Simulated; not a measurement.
Computed with an electronic-structure code on PBE0-D4/def2-TZVP structures; ΔE is electronic, products minus reactants. CCSD(T)/CBS is the MP2 limit (def2-TZVPP, def2-QZVPP) plus CCSD(T) − MP2 in def2-TZVPP, frozen cores. This one scheme is used for every species. Functionals use def2-TZVPP. Open shells (•) are unrestricted, without spin–orbit coupling.

Reaction (hydrogen abstraction from a C–H bond): `C[Si](F)(F)F` + `F[C](F)F`• → `[CH2][Si](F)(F)F`• + trifluoromethane

CCSD(T)/CBS gives -4.0 kcal/mol.

Q: Another level gave -1.9 kcal/mol. Which?
A. ωB97X-V/def2-TZVPP
B. PBE/def2-TZVPP
C. ωB97M-V/def2-TZVPP
D. BHLYP/def2-TZVPP

A: A. ωB97X-V -1.9, ωB97M-V -3.0, BHLYP -4.1, PBE 0.5 kcal/mol.

Largest T1 diagnostic among the species: 0.014.

From BLYP to BHLYP (50 % exact exchange), in def2-TZVPP and without D4, ΔE moves by −3.4 kcal/mol. Leaving LDA and LC-ωPBE aside and taking each functional with its dispersion term where it has one, the values, not all of them listed here, spread over 4.6 kcal/mol, from BHLYP-D4 to PBE-D4. LDA lies +1.9 kcal/mol from PBE without D4. In def2-TZVPP, CCSD(T) changes the Hartree–Fock value by +2.8 kcal/mol (the triples alone add +0.8 kcal/mol) and MP2 changes it by +3.8 kcal/mol.

CCSD(T)/CBS has its own doubt, a few kJ/mol and more with outer-core shells, so smaller differences from it don't rank the levels.

Wall times of runs on species here (4 to 8 atoms): LC-wPBE/def2-TZVPP single point, 0.7 s on 4 threads; PBE0-D4/def2-TZVP vibrational analysis (4 runs), 11 to 79 s each on 2 to 4 threads. They ran on Arm Neoverse V1 or Arm Neoverse V2 (where recorded). Some hosts were shared, and the program was a development build.
